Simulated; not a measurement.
Pb26+, configuration [Ar] 3d10 4s2 4p5 4d10 4f10 5f1 (not the ground configuration).

All-electron calculation, Dirac Kohn-Sham, revPBE, spin-unpolarised, spherical densities, point nucleus; open shells fill j = l - 1/2 first. Program: a radial shooting solver on a logarithmic mesh with Libxc functionals.

Energy parts (eV):
| part | energy |
|---|---|
| total | -560382.60 |
| kinetic | 653763.73 |
| electron-nucleus | -1373863.96 |
| Hartree | 169476.11 |
| exchange-correlation | -9758.49 |

Orbitals (lengths in bohr, moments of r in powers of bohr; r(90%) holds 90 % of the orbital's charge):
1s1/2: occ. 2; eigenvalue (eV) -88806.61; r(90%) 0.0294
2s1/2: occ. 2; eigenvalue (eV) -16532.76; r(90%) 0.105
2p1/2: occ. 2; eigenvalue (eV) -15908.45; r(90%) 0.0918
2p3/2: occ. 4; eigenvalue (eV) -13716.72; r(90%) 0.104
3s1/2: occ. 2; eigenvalue (eV) -4568.280; r(90%) 0.256
3p1/2: occ. 2; eigenvalue (eV) -4287.469; r(90%) 0.247
3p3/2: occ. 4; eigenvalue (eV) -3796.444; r(90%) 0.270
3d3/2: occ. 4; eigenvalue (eV) -3337.001; r(90%) 0.243
3d5/2: occ. 6; eigenvalue (eV) -3232.341; r(90%) 0.250
4s1/2: occ. 2; eigenvalue (eV) -1607.024; r(90%) 0.536
4p1/2: occ. 2; eigenvalue (eV) -1484.629; r(90%) 0.542
4p3/2: occ. 3; eigenvalue (eV) -1356.301; r(90%) 0.583
4d3/2: occ. 4; eigenvalue (eV) -1157.065; r(90%) 0.594
4d5/2: occ. 6; eigenvalue (eV) -1131.984; r(90%) 0.606
4f5/2: occ. 6; eigenvalue (eV) -875.4969; r(90%) 0.610
4f7/2: occ. 4; eigenvalue (eV) -869.1425; r(90%) 0.616
5f5/2: occ. 1; eigenvalue (eV) -488.6923; r(90%) 1.27
5f7/2: occ. 0; eigenvalue (eV) -486.6444; r(90%) 1.27

The highest occupied level is 5f5/2 at -488.69 eV. Summed over all electrons, <r^2> = 6.465 bohr^2, which gives a Langevin (diamagnetic) susceptibility term of -5.12 x 10^-6 cm^3/mol. The density falls to 0.001 e/bohr^3 at r = 1.73 bohr.

The run behind this took 0.2 s on one thread (processor not recorded).
